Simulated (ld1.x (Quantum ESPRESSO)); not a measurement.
# Transferability test, RRKJ potential for Po

polonium, norm-conserving RRKJ (Kleinman–Bylander form), made with ld1.x (Quantum ESPRESSO) 7.5 (LDA (PZ), scalar-relativistic). Core [Xe] 4f14 5d10, reference 6s2 6p4. Waves: 6s (bound): rc 1.75 bohr; 6p (bound): rc 2.30 bohr. Local part: the p channel. Core correction: none. rho0 = 0.02.

Energies are relative to the spin-unpolarised reference configuration 6s2 6p4; without spin polarisation the order of configurations can differ from experiment. Spin-polarised rows fill each open shell by Hund’s rule, majority spin first.

```tsv
valence configuration	charge	ΔE all-electron (eV)	error AE − PS (meV)
6s2 6p3	+1	9.433	+0.7
6s2 6p2	+2	26.717	+17
6s2 6p1	+3	52.592	+72
6s2 6p3.5	+0.5	3.790	-0.6
6s2 6p4.3	-0.3	-1.441	+1.0
6s2 6p0	+4	87.607	+224
6s0 6p6	0	23.473	+66
6s2 6p3 (spin-polarised)	+1	8.223	+279
```

Q: What are ΔE and the potential's error for 6s2 6p4 (spin-polarised)?

A: ΔE = -0.442 eV all-electron; the error (AE − PS) is +86 meV.

Levels in the configuration 6s2 6p4 (spin-polarised):

```
  level  all-electron (eV)  pseudo (eV)
  6s up            -17.532      -17.675
  6p up             -6.186       -6.246
6s down            -16.702      -16.470
6p down             -5.292       -5.178
```

Time and hardware: the run behind this took 1.6 s of wall time on one thread (processor not recorded).
